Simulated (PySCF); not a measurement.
Predicted microwave data (PBE0-D3(BJ)/def2-SVP geometry optimisation, gas phase in PySCF 2.14.0) for one isomer of C2H6O2Si:

| Property | Result |
| --- | --- |
| Rotational constants | A = 6659, B = 4906, C = 3090 MHz |
| Dipole components | \|μa\| = 1.08 D, \|μb\| = 0.00 D, \|μc\| = 0.00 D |
| Inertial defect | -15.36 u·Å² |
| κ | 0.02 |

Task: Which structure is it? (One computed conformer of each.)
A. `[CH2:1]1[CH2:2][O:3][SiH2:4][O:5]1` with O5–C1–C2–O3 -35°, C1–C2–O3–Si4 26°, C2–O3–Si4–O5 -10°, O3–Si4–O5–C1 -11°
B. Si(OAc)H3 (`[H][Si]([H])([H])OC(C)=O`)
C. `[CH3:1][SiH2:2][O:3][CH:4]=[O:5]` with C1–Si2–O3–C4 179°, Si2–O3–C4–O5 0°

Result: A. It is C1CO[SiH2]O1, an asymmetric top, point group C2. The candidates at the same level (rigid rotor, commonest isotopes):

```csv
SMILES,A (MHz),B (MHz),C (MHz),μa (D),μb (D),μc (D),Δ (u·Å²),point group,rotor
C1CO[SiH2]O1,6659,4906,3090,1.08,0.00,0.00,-15.36,C2,asymmetric top
[H][Si]([H])([H])OC(C)=O,9965,2553,2111,0.29,1.60,0.00,-9.27,Cs,asymmetric top
C[SiH2]OC=O,12733,2204,1946,2.12,1.24,0.01,-9.27,–,near-prolate asymmetric top
```

`C[SiH2]OC=O` has A 91 % too high; `[H][Si]([H])([H])OC(C)=O` has A 50 % too high. In the right answer the symmetry axis of this C2 structure is a, so μb and μc vanish by symmetry. No structure here is proved a minimum.

Time and hardware: 3 timed runs behind this (PBE0-D3(BJ)/def2-SVP geometry optimisation; inputs of 11 atoms) needed 30 to 48 s of wall time each, on one thread of AMD EPYC (where recorded). Some hosts were shared with other jobs.
